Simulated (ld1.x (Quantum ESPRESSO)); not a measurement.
## PW91 TM dataset for plutonium, scalar-relativistic all-electron reference.

ld1.x (Quantum ESPRESSO) 7.5 was run on this input:

```
&input
   title='Pu', zed=94., rel=1, dft='PW91', iswitch=3,
   config='[Rn] 5f6 6d0 7s2 7p0',
   nld=4, rlderiv=3.50, eminld=-6.0, emaxld=5.0, deld=0.02
 /
 &inputp
   pseudotype=2, tm=.true., lloc=3,
   nlcc=.true., new_core_ps=.true., rcore=0.75,
   file_pseudopw='Pu.UPF', file_wfcaegen='ae.wfc', file_wfcncgen='nc.wfc', file_beta='beta', file_chi='chi'
 /
4
6S  1  0   2.00   0.00  1.60  1.60  0.0
6P  2  1   6.00   0.00  2.05  2.05  0.0
6D  3  2   0.00   0.00  3.20  3.20  0.0
5F  4  3   6.00   0.00  1.70  1.70  0.0
 &test
   configts(1)='5f6 6s2 6p6 6d0 7s2 7p0'
 /
```

Command:

```bash
ld1.x < Pu.in > Pu.out
```

The program printed (shortened: banner, matrices, multipoles, cross overlaps and the repeated all-electron block are left out):

```
[... start of the log left out ...]
     Computing the partial wave expansion
     R is outside the sphere for l=    0 j= 0.00
     R is outside the sphere for l=    1 j= 0.00
     R is outside the sphere for l=    2 j= 0.00
       no projector for channel:   3

     ---------------------- Testing the pseudopotential ----------------------

     Pu
     scalar relativistic calculation

     atomic number is 94.00   valence charge is 16.00
     dft =PW91   lsd =0 sic =0 latt =0  beta=0.20 tr2=1.0E-14
     mesh =1293 r(mesh) = 100.15362 xmin = -7.00 dx = 0.01250

     n l     nl             e AE (Ry)        e PS (Ry)    De AE-PS (Ry)
     4 3     5F   1( 6.00)       -0.14785       -0.00000       -0.14785  !
     1 0     6S   1( 2.00)       -3.60681       -1.99322       -1.61359  !
     2 1     6P   1( 6.00)       -1.64817       -0.18201       -1.46615  !
     3 2     6D   1( 0.00)       -0.09999       -0.09999        0.00000
     2 0     7S   1( 2.00)       -0.28626       -0.00000       -0.28626  !
     3 1     7P   1( 0.00)       -0.07346       -0.07346        0.00000

     eps = 3.4E-03  iter =201

     Etot =  -59146.774043 Ry,  -29573.387022 Ha, -804732.856846 eV
     Etotps =  -223.336220 Ry,    -111.668110 Ha,   -3038.644068 eV

     Ekin =      83.428399 Ry,      41.714200 Ha,    1135.101195 eV
     Encl =    -349.495730 Ry,    -174.747865 Ha,   -4755.131654 eV
     Ehrt =     134.460299 Ry,      67.230149 Ha,    1829.425562 eV
     Ecxc =    -110.953292 Ry,     -55.476646 Ha,   -1509.596436 eV
     (Ecc =     -87.033389 Ry,     -43.516695 Ha,   -1184.149585 eV)
     Epseu=      19.224104 Ry,       9.612052 Ha,     261.557265 eV

     ---------------------- End of pseudopotential test ----------------------
```

The run took about 2.2 s on one core of a shared server CPU.
